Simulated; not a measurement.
Reactions of CH6FNSi, SMILES `NC[SiH2]F`.

Computed with an electronic-structure code on PBE0-D4/def2-TZVP structures; ΔE is electronic, products minus reactants. CCSD(T)/CBS adds triple-zeta CCSD(T) − MP2 to the extrapolated MP2 energy (def2 sets, frozen cores). This one scheme is used for every species. For Ge outer-core shells are correlated without core-valence functions, which leaves a few kJ/mol of doubt a bond. Scalar relativity is left out up to krypton. One conformer a species, not always the lowest.

(1) Order these by ΔE at CCSD(T)/CBS, lowest first. (Best estimate.)
A. `NC[SiH2]F` + `CCN` → `CCNCN` + `F[SiH3]`
B. `NC[SiH2]F` + `BO` → `BO[SiH2]F` + CH₃NH₂
C. `NC[SiH2]F` + `BF` → `NC[SiH2]BF` + H–F
D. `NC[SiH2]F` + `[CH3][GeH2][F]` → `[CH3][GeH]([F])[SiH2]F` + CH₃NH₂
E. `NC[SiH2]F` + `N=C(N)S` → `N=C(S)N[SiH2]F` + CH₃NH₂
F. `NC[SiH2]F` + HCl → `NC[SiH2]Cl` + H–F
G. `NC[SiH2]F` + `O[SiH](F)F` → `F[SiH2]O[SiH](F)F` + CH₃NH₂
H. `NC[SiH2]F` + CH₃SH → `CSCN` + `F[SiH3]`

Largest T1 diagnostic: 0.014, for `BO`.

Results:

(1) G (-32.1 kcal/mol), B (-26.2 kcal/mol), E (-18.6 kcal/mol), D (-1.4 kcal/mol), H (+5.0 kcal/mol), F (+7.4 kcal/mol), A (+9.9 kcal/mol), C (+39.1 kcal/mol).

Wall times of runs on species here: PBE0-D4/def2-TZVP vibrational analysis (16 runs), 1.2 s to 3.2 min each. They ran on 2 to 4 threads of various Arm Neoverse and Intel Xeon processors (where recorded). Some shared hosts; development build.
